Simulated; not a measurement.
```yaml
crystal:
  periodic: [false, false, false]
  atoms:
    - {symbol: Ba, position_ang: [-0.940799, -1.301133, 0.628846]}
    - {symbol: Se, position_ang: [1.323808, -0.124549, -0.641641]}
    - {symbol: Se, position_ang: [-0.383009, 1.425683, 0.012795]}
basis:
  gaussian: {orbitals: def2-TZVP, final_grid: {core_spheres: 1, valence_spheres: 1, degree: 3}}
total_charge: 1
magnetization: {spin_polarized: true, initial_magnetization: 1}
hamiltonian: {xc: {name: r2SCAN}}
scf: {lower_state_search: off}
output: {forces: true}
```

```sh
$ dft run in.yaml --threads 4 --pin off --events-out ev --progress --plain --max-ram 3916MiB
```

Output, abridged:

```
Functional definition: r2SCAN
1061 factors; their error is unknown
mean field evaluation 1: about -131384.1191 eV, gradient 2.8e1 eV
mean field evaluation 2: about -131371.3606 eV, gradient 5.5e1 eV
mean field evaluation 4: about -131389.2165 eV, gradient 4.6e0 eV
mean field evaluation 8: about -131389.3590 eV, gradient 3.2e-2 eV
mean field evaluation 16: about -131583.5683 eV, gradient 4.1e-1 eV
mean field evaluation 32: about -131831.8674 eV, gradient 2.9e1 eV
mean field evaluation 64: about -131881.8918 eV, gradient 2.4e-2 eV
a density is far from that of the atoms, so the factors are made again for it
1091 factors; integrals over basis functions are off by at most 8.4e-5 eV
mean field evaluation 96: about -131547.0209 eV, gradient 1.4e2 eV
mean field evaluation 128: about -131877.7053 eV, gradient 1.3e-1 eV
mean field -131877.72564479 eV, -4846.4170275131 hartree, gradient 4.9e-6 eV, S^2 7.115833; 0 other end points of the search recorded, 0 dependent functions left out
reference -131877.72574068 eV, -4846.4170310369 hartree; 39, 38 occupied and 97, 98 virtual orbitals, 1091 factors
Total energy: -131877.72574068 eV, -4846.4170310369 hartree
Atom 0 at    -0.940799    -1.301133     0.628846 Å, force    -4.268269    -6.165710     2.885653 eV/Å
Atom 1 at     1.323808    -0.124549    -0.641641 Å, force    61.271379   -50.846236   -24.090504 eV/Å
Atom 2 at    -0.383009     1.425683     0.012795 Å, force   -57.003110    57.011946    21.204851 eV/Å
Dipole moment:     1.140926     1.528337    -0.756989 e Å
Checks for a lower state left out: stability, starts, cluster_reference, orbital_swaps, neighbouring_geometries, increment
```

In this input the integration grid is far too coarse. The calculation finished and met its thresholds. The result belongs to that input, not to the species as meant.

In the def2 sets Ba takes a core potential; there is no spin–orbit coupling. The charge 1 doublet is spin-contaminated (final ⟨S²⟩ up to 7.12, 0.75 for a pure state).

Time and hardware: the calculation behind this (3 atoms in its input) took 25 s of wall time on 4 threads of Arm Neoverse V2. The host was shared, so the time is rough. The program was a development build.
